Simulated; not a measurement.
Rf XXVI, 79 electrons, occupied as [Xe] 4f14 5d(3/2: 3, 5/2: 6) 6s2 (not the ground configuration). Method: Dirac Kohn-Sham, PBE, spin-unpolarised, spherical densities, finite nucleus; Fermi nuclear charge, rms radius 5.95 fm (estimated from 0.836 A^(1/3) + 0.57 fm); computed with a radial shooting solver on a logarithmic mesh with Libxc functionals.

Radial electron density D(r) = 4 pi r^2 rho(r):

| r (bohr) | D(r) (e/bohr) |
|---|---|
| 0.0004813 | 19.19 |
| 0.0005514 | 22.79 |
| 0.0006317 | 26.96 |
| 0.0007295 | 32.08 |
| 0.0008358 | 37.66 |
| 0.0009576 | 44.04 |
| 0.001097 | 51.26 |
| 0.001257 | 59.38 |
| 0.00144 | 68.42 |
| 0.001663 | 78.97 |
| 0.001905 | 89.79 |
| 0.002183 | 101.3 |
| 0.002501 | 113.4 |
| 0.002865 | 125.6 |
| 0.003283 | 137.6 |
| 0.003791 | 149.6 |
| 0.004343 | 159.5 |
| 0.004976 | 167.5 |
| 0.005701 | 173.0 |
| 0.006531 | 175.6 |
| 0.007483 | 175.0 |
| 0.008642 | 171.1 |
| 0.009901 | 165.2 |
| 0.01134 | 158.6 |
| 0.013 | 152.9 |
| 0.01489 | 150.3 |
| 0.0172 | 152.8 |
| 0.0197 | 160.8 |
| 0.02257 | 173.6 |
| 0.02586 | 188.4 |
| 0.02963 | 201.2 |
| 0.03394 | 207.4 |
| 0.0392 | 204.2 |
| 0.04491 | 193.0 |
| 0.05145 | 179.3 |
| 0.05895 | 170.8 |
| 0.06753 | 173.5 |
| 0.07737 | 186.7 |
| 0.08936 | 202.5 |
| 0.1024 | 206.3 |
| 0.1173 | 192.1 |
| 0.1344 | 165.3 |
| 0.154 | 141.6 |
| 0.1778 | 135.1 |
| 0.2037 | 145.5 |
| 0.2334 | 155.8 |
| 0.2674 | 149.1 |
| 0.3063 | 123.1 |
| 0.3509 | 90.57 |
| 0.4053 | 65.50 |
| 0.4643 | 54.82 |
| 0.532 | 49.84 |
| 0.6095 | 42.82 |
| 0.6983 | 32.15 |
| 0.8 | 20.82 |
| 0.9239 | 11.30 |
| 1.059 | 5.470 |
| 1.213 | 2.203 |
| 1.389 | 0.6923 |
| 1.592 | 0.1575 |
| 1.824 | 0.02417 |
| 2.106 | 0.002011 |
| 2.413 | 0.0001116 |

D(r) has 4 maxima, at r = 0.00680, 0.0348, 0.0992, 0.239 bohr, and minima at 0.0151, 0.0614, 0.172 bohr, inside which lie 2.17, 10.72, 30.09 electrons.

Cost: the calculation behind this took 0.21 s (wall time) on one thread (processor not recorded).
